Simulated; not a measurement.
Results of a calculation; reference values are marked as such.
A nucleus of charge 103.6 with 103 electrons, configuration [Rn] 5f14 6d1 7s2.

Level of theory: scalar-relativistic Kohn-Sham, PBE, spin-unpolarised, spherical densities, finite nucleus; Fermi nuclear charge, rms radius 5.95 fm (estimated from 0.836 A^(1/3) + 0.57 fm) (a radial shooting solver on a logarithmic mesh with Libxc functionals).

Energy parts (eV):
| part | energy |
|---|---|
| total | -1035965.33 |
| kinetic | 1292463.96 |
| electron-nucleus | -2690351.77 |
| Hartree | 377928.49 |
| exchange-correlation | -16006.01 |

Orbitals (lengths in bohr, moments of r in powers of bohr; <r^-3> diverges for s and p1/2):
orbital  occ.  eigenvalue (eV)  <r^-3>   <1/r>      <r^2>
1s          2        -156080.4       -   155.0  0.0001834
2s          2        -30622.62       -   36.61   0.002695
2p          6        -24182.80   80230   28.21   0.002602
3s          2        -8018.276       -   13.29    0.01735
3p          6        -6276.584   20410   10.99    0.01969
3d         10        -5036.994    1999   10.02    0.01661
4s          2        -2182.843       -   5.829    0.07818
4p          6        -1616.968    5708   4.933    0.09492
4d         10        -1144.451   520.9   4.441     0.1024
4f         14        -677.8787   121.1   4.098    0.09529
5s          2        -517.6921       -   2.720     0.3132
5p          6        -334.2381    1518   2.285     0.4094
5d         10        -169.5461   117.7   1.927     0.5460
6s          2         -79.1829       -   1.158      1.487
6p          6         -36.6068   230.7  0.8774      2.457
5f         14         -19.8276   15.69   1.383      1.115
7s          2          -9.2944       -  0.3917      11.47
6d          1          -5.7990   6.034  0.4850      8.553

The highest occupied level is 6d at -5.799 eV. The electron density at the nucleus is 1.881e+07 e/bohr^3 (large components only). Summed over all electrons, <r^2> = 76.79 bohr^2, which gives a Langevin (diamagnetic) susceptibility term of -60.8 x 10^-6 cm^3/mol. The density falls to 0.001 e/bohr^3 at r = 4.73 bohr.

Run time: the calculation behind this took 0.2 s on one thread (processor not recorded).
